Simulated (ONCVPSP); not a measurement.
nobelium: ONCV pseudisation with LDA (Perdew-Wang 92), scalar-relativistic reference atom.

```
Element                 : nobelium (No)
Generator               : ONCVPSP 4.0.1
Type                    : optimised norm-conserving Vanderbilt (ONCV)
Functional              : LDA (Perdew-Wang 92)
Relativity              : scalar-relativistic
Frozen core             : [Xe] 4f14 5d10
Valence charge          : 24
Reference configuration : 5f14 6s2 6p6 7s2
Partial waves           : 6s+7s: rc 1.80 bohr, ncon 3, nbas 7, qcut 6.3 1/bohr, 2 projectors; 6p: rc 1.85 bohr, ncon 4, nbas 8, qcut 8.2 1/bohr, 2 projectors, debl 0.9 Ha; d scattering state at 0.12 Ha: rc 1.50 bohr, ncon 4, nbas 8, qcut 7.5 1/bohr, 2 projectors, debl 1.9 Ha; 5f: rc 1.35 bohr, ncon 3, nbas 8, qcut 12.3 1/bohr, 2 projectors, debl 3.6 Ha
Local potential         : polynomial inside 1.30 bohr (lpopt 5, dvloc0 0 Ha)
Core correction         : Teter function, fcfact 3.25, rcfact 1.75
```

In the p channel the program set the typed energies aside and used -0.950, 0.250 Ha.

All-electron outer shells of the reference configuration (LDA (PZ), scalar-relativistic, ld1.x):

```
shell  level (eV)  outermost node (bohr)  outermost maximum (bohr)
   6s      -64.32                   0.64                      1.09
   6p      -25.85                   0.73                      1.35
   5f       -5.94                   0.36                      0.79
   7s       -4.35                   1.45                      3.08
```

Results:

```
Cutoffs needed             : 61 Ha and 68 Ha (the cutoffs (Ha) at which the residual kinetic energy of the hardest occupied pseudo-wave falls to 1 and 0.1 mHa per electron)
Ghost test                 : ghosts flagged at negative energy: d at -98.0 eV; GHOST(+) flagged for s at 10.9 eV, p at 158.0 eV; a true bound ghost makes a file unfit for plane-wave use
Largest excitation error   : -15 meV (all-electron minus pseudo) for 5f14 6s2 6p6 7s0, out of 4 test configurations
rms error of d²Exc/dni dnj : 4.06 mHa without and 1.95 mHa with the model core
```

Generation and tests took about 6 s on one core of a shared server CPU.
